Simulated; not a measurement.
Reactions of C5H5N, SMILES `C#CCNC#C`.

Isolated molecules relaxed with PBE0-D4/def2-TZVP; ΔE leaves out vibrations. CCSD(T)/CBS adds triple-zeta CCSD(T) − MP2 to the extrapolated MP2 energy (def2 sets, frozen cores). This one scheme is used for every species, atoms too. DFT in def2-TZVPP. Open shells (•) are unrestricted, without spin–orbit coupling. Spin–orbit coupling would lower the free atoms: a little for C. Elements past krypton have def2 core potentials. Bonds to Ga, Se, Sn are less sure, by a few kJ/mol each and by 10 to 20 or more in all where they break to atoms, as the def2 sets lack core-valence functions. Scalar relativity is left out up to krypton. Each species was taken in one conformer, which may not be the lowest.

```tsv
reaction	r2SCAN-D4 (kJ/mol)	CCSD/CBS(def2) (kJ/mol)	CCSD(T)/CBS(def2) (kJ/mol)
`C#CCNC#C` + NH₃ → `C#CNCN` + `C#C`	35	33	34
`C#CCNC#C` + H₂ → `C#CNC` + `C#C`	-38	-48	-44
`C#CCNC#C` + `[CH3][SnH2][F]` → `C#[C][SnH]([CH3])[F]` + `C#CNC`	-39	-49	-50
`C#CCNC#C` + `C#[C][GaH][CH3]` → `C#[C][Ga]([CH3])[C]#C` + `C#CNC`	-64	-70	-71
`C#CCNC#C` + H₂Se → `C#CC[SeH]` + `C#CN`	-19	-19	-20
`C#CCNC#C` + `O=CO` → `C#CCOC=O` + `C#CN`	16	19	19
`C#CCNC#C` → 5 C• + 5 H• + N•	4803	4683	4782
`C#CCNC#C` → `c1ccncc1`	-415	-373	-382
```

Largest T1 diagnostic: 0.016, for `O=CO`.

Wall-clock times of runs on species here (2 to 11 atoms): PBE0-D4/def2-TZVPP single point (16 runs), 0.05 to 4.2 s each; PBE0-D4/def2-TZVP vibrational analysis (13 runs), 0.15 s to 4.3 min each. They ran on 2 to 4 threads of various AMD EPYC and Arm Neoverse processors (where recorded). Some hosts were shared with other jobs. The program was a development build.
